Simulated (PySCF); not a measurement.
These 3 structures share the formula C2H9BSi. Theory: PBE0-D3(BJ)/def2-SVP geometry optimisation, gas phase in PySCF. Energies are electronic, without zero-point or thermal terms, for one conformer each. No frequencies were run at this level. Point groups hold within 0.08 Å.

Task: Order them by energy at this level, lowest first, and give relative energies in kcal/mol.
A. `[BH2:1][CH2:2][CH2:3][SiH3:4]` with H–B1–C2–C3 17° and -168°, B1–C2–C3–Si4 74°
B. `B(C)(C)[SiH3]` (BMe2(SiH3))
C. `[CH3:1][BH:2][CH2:3][SiH3:4]` with C1–B2–C3–Si4 -91°

Result: C (0.0), B (5.4), A (20.0).

| SMILES | E (Eh) | E rel (kcal/mol) | dipole (D) | point group | A, B, C (MHz) |
| --- | --- | --- | --- | --- | --- |
| CBC[SiH3] | -395.54352 | 0.0 | 0.71 | C1 | 11944, 2752, 2528 |
| CB(C)[SiH3] | -395.53493 | 5.4 | 1.53 | near Cs | 7036, 3541, 2495 |
| BCC[SiH3] | -395.51159 | 20.0 | 1.18 | C1 | 11204, 3013, 2684 |

Task: As an exercise, what shares would exp(−E/RT) give at 2000 K from these electronic energies alone (no entropy, no degeneracies)?

Result: RT = 3.974 kcal/mol: CBC[SiH3] 79.1 %, CB(C)[SiH3] 20.4 %, BCC[SiH3] 0.5 %.

Time and hardware: 3 timed runs behind this (PBE0-D3(BJ)/def2-SVP geometry optimisation; inputs of 13 atoms) took 22 to 59 s of wall time each, on one thread of various Arm Neoverse and Intel Xeon processors. The hosts were shared with other jobs, which can slow a run.
